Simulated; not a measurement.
Values are calculated unless marked as measured or tabulated.
All-electron atom: Cn in [Rn] 5f14 6d10 7s2 (a chosen configuration; the ground configuration is not known). Code: a radial shooting solver on a logarithmic mesh with Libxc functionals. Model: Dirac Kohn-Sham, PBE, spin-unpolarised, spherical densities, point nucleus. Some entries of the table are withheld. Estimate them.

orbital,occ.,eigenvalue (hartree),r(max) (bohr),<1/r> (bohr^-1)
1s1/2,2,-7091.254,0.005187,192.6
2s1/2,2,-1441.070,0.03435,51.46
2p1/2,2,-1394.993,0.02249,51.00
2p3/2,4,-994.1231,0.03458,28.75
3s1/2,2,-385.4165,0.09920,17.86
3p1/2,2,-365.1822,0.09052,17.64
3p3/2,4,-268.2218,0.1139,11.71
3d3/2,4,-240.1529,0.08612,11.61
3d5/2,6,-223.7136,0.09180,10.75
4s1/2,2,-109.7945,0.2200,7.541
4p1/2,2,-100.3324,0.2150,7.385
4p3/2,4,-72.72782,0.2578,5.375
4d3/2,4,-59.08922,(1),5.207
4d5/2,6,-54.66656,(2),4.899
4f5/2,6,-36.76801,0.2082,4.685
4f7/2,8,-35.46798,0.2129,4.571
5s1/2,2,-28.29396,0.4388,3.463
5p1/2,2,-24.16403,0.4440,3.332
5p3/2,4,-16.27878,0.5246,2.556
5d3/2,4,-10.57226,0.5423,2.352
5d5/2,6,-9.46540,0.5648,2.225
6s1/2,2,-5.00367,0.8708,1.530
6p1/2,2,-3.54585,0.9175,(3)
5f5/2,6,-2.75195,0.6084,1.850
5f7/2,8,-2.52023,0.6209,1.801
6p3/2,4,-1.92378,1.115,(4)
6d3/2,4,-0.37024,1.348,0.7841
7s1/2,2,-0.34918,2.062,0.5280
6d5/2,6,-0.25398,1.437,0.7146

Answer. 
(1) 4d3/2 r(max) (bohr): 0.2438
(2) 4d5/2 r(max) (bohr): 0.2547
(3) 6p1/2 <1/r> (bohr^-1): 1.406
(4) 6p3/2 <1/r> (bohr^-1): 1.067

Run time: the calculation behind this took 0.31 s (wall time) on one thread (processor not recorded).
